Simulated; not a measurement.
Dispersion coefficients C6 (hartree bohr^6) between ground-configuration atoms and ions, from the Casimir-Polder integral (3/pi) of alpha_A(iw) alpha_B(iw). Method: scalar-relativistic Kohn-Sham, LDA (Slater exchange, Perdew-Wang correlation), spin-polarised, spherical densities, finite nucleus; open shells are filled with parallel spins first (spin-orbit coupling, left out, can overturn this in heavy ions); Fermi nuclear charge, rms radius of each element as measured or else 0.836 A^(1/3) + 0.57 fm; computed with a radial shooting solver on a logarithmic mesh with Libxc functionals. Response by self-consistent Sternheimer equations with the Hartree and adiabatic LDA kernel, the relativistic mass of each level held fixed and spin-orbit coupling left out. For heavy and open-shell atoms this level of theory can miss by tens of per cent.

C6      Sc+     Nd   Rb2+     Bk   Cu2+     Es     Al
Sc+   344.9
Nd     1025   3125
Rb2+  82.12  218.8  33.14
Bk    791.3   2356  188.1   1816
Cu2+  40.61  107.8  17.02  93.31  8.991
Es    742.0   2203  178.5   1703  88.65   1597
Al    445.4   1318  104.5   1021  51.12  957.4  578.9

Static polarisabilities (bohr^3): Sc+ ([Ar] 3d1 4s1) 52.78, Nd ([Xe] 4f4 6s2) 188.8, Rb2+ ([Ar] 3d10 4s2 4p5) 6.650, Bk ([Rn] 5f9 7s2) 123.8, Cu2+ ([Ar] 3d9) 3.250, Es ([Rn] 5f11 7s2) 113.6, Al ([Ne] 3s2 3p1) 65.84. The combination rule 2 Ca Cb / ((alpha_b/alpha_a) Ca + (alpha_a/alpha_b) Cb) gives 160.4 for Es-Rb2+, against 178.5 from the integral.

Time and hardware: 7 timed runs behind this took 0.43 to 3.4 s of wall time each (median 1.5 s), on one thread (processor not recorded).
